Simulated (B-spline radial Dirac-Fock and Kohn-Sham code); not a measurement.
# Compton profile of Fr¹⁸⁺

System: the Fr¹⁸⁺ ion in the configuration [Xe] 4f14 5d1.

These are calculated numbers from a radial B-spline solver; the model is the impulse approximation on Dirac-Fock densities. pz is in atomic units of momentum; subshell profiles are per electron, for a selection of subshells; open shells are spread over both j values by their weights.

```
  pz  J total  J 2p1/2   J 4p1/2   J 5p3/2   J 5d5/2
   0    4.601   0.0140    0.0794     0.174     0.143
0.24    4.590   0.0140    0.0794     0.174     0.143
0.32    4.581   0.0140    0.0794     0.174     0.143
0.43    4.564   0.0140    0.0794     0.174     0.143
0.58    4.534   0.0140    0.0794     0.173     0.143
0.78    4.478   0.0140    0.0794     0.172     0.143
   1    4.397   0.0140    0.0793     0.168     0.142
 1.4    4.196   0.0140    0.0789     0.154     0.140
 1.9    3.871   0.0140    0.0776     0.123     0.129
 2.5    3.448   0.0140    0.0747    0.0791     0.104
 3.3    2.976   0.0140    0.0676    0.0344    0.0605
 4.5    2.511   0.0140    0.0516    0.0152    0.0175
   6    2.021   0.0139    0.0298    0.0137   0.00775
 8.1    1.382   0.0139    0.0109   0.00535   0.00644
  11   0.8454   0.0136   0.00547   0.00151   0.00206
  14   0.5587   0.0131   0.00515   0.00138  0.000627
  19   0.3098   0.0118   0.00238  0.000521  0.000502
  26   0.1551  0.00922  0.000465  0.000108  0.000284
```

J(0) = 4.601. The 5p3/2 subshell gives the largest part, 15 %.

Mean momentum ⟨p⟩ by subshell (a.u.): 1s1/2 100, 2s1/2 35.7, 2p1/2 46.6, 2p3/2 38.7, 3s1/2 17.9, 3p1/2 21.3, 3p3/2 18.9, 3d3/2 22.7, 3d5/2 22.0, 4s1/2 9.48, 4p1/2 10.7, 4p3/2 9.69, 4d3/2 10.8, 4d5/2 10.5, 4f5/2 11.4, 4f7/2 11.3, 5s1/2 4.88, 5p1/2 5.29, 5p3/2 4.91, 5d3/2 5.19, 5d5/2 5.08.
